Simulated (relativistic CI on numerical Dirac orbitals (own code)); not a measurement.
# What each ingredient does to the levels of Lv⁴⁵⁺

Base calculation: Dirac-Coulomb-Breit CI, KLI orbitals optimised for each configuration, QED by a radiative potential, unscaled Slater integrals.

Configurations in the expansion (outside the closed core [Kr] 4d10 4f14): 5s2.5p6.5d3, 5s2.5p6.5d2.5f, 5s2.5p5.5d4, 5s2.5p6.5d2.5g, 5s2.5p6.5d2.6s, 5s.5p6.5d4, 5s2.5p6.5d.5f.6s, 5s2.5p6.5d2.6p, 5s.5p6.5d3.5f, 5s2.5p6.5d.5f.5g, 5s2.5p6.5d.5f2, 5s2.5p6.5f3, 5s2.5p6.5f2.5g, 5s2.5p6.5f2.6s, 5s2.5p6.5f2.6p, 5s2.5p6.5d.5g2, 5s2.5p6.5f.5g2, 5s2.5p6.5g3, 5s2.5p6.5g2.6s, 5s2.5p6.5g2.6p, 5s2.5p6.5d.6s2, 5s2.5p6.5f.6s2, 5s2.5p6.5g.6s2, 5s2.5p6.6s2.6p, 5p6.5d5, 5p5.5d6, 5s2.5p6.5d.5g.6s, 5s2.5p6.5f.5g.6s, 5s2.5p6.5g.6s.6p. Double excitations out of closed p, d and f shells are left out; levels of such configurations are missing from the list, as are those of other unlisted configurations, and high levels can miss mixing partners. These lack a partner that the ground configuration has and come out too high: 5s.5p6.5d3.5f.

Variants: (1) configuration mixing switched off. Shifts of the energy above 5s2.5p6.5d3 2D_3/2, in cm⁻¹, for the lowest level and the first level of each name with at least 55 % of one term (blank where a level changes its place among those of its configuration and J or its character, or is not in the variant):

| Level | Base | Δ(1) |
| --- | --- | --- |
| 5s2.5p6.5d3 2D_3/2 | 0 | 0 |
| 5s2.5p6.5d3 4F_5/2 | 380766 | -1880 |
| 5s2.5p6.5d3 4P_1/2 | 411047 | +913 |
| 5s2.5p6.5d3 4F_7/2 | 786412 | -2252 |
| 5s2.5p6.5d3 2P_1/2 | 820528 | +1401 |
| 5s2.5p6.5d3 2H_11/2 | 832475 | -2524 |
| 5s2.5p6.5d3 2F_7/2 | 852813 | +1061 |

At this charge energies of transitions that change n are usually good to better than 1 %, and those within a shell (Δn = 0) to a few per cent.

Ionisation energy from the two ground configurations alone: base 1793.29 eV.

LS names give the leading component of a level, which can be under half, so a name can repeat, a term be missing and a line seem to break the LS rules.

Run times: of two timed runs behind this, the shorter took 4.1 s of wall time and the longer 4.2 s, on one thread of AMD EPYC 7R43 (Zen 3). The hosts were shared with other jobs.
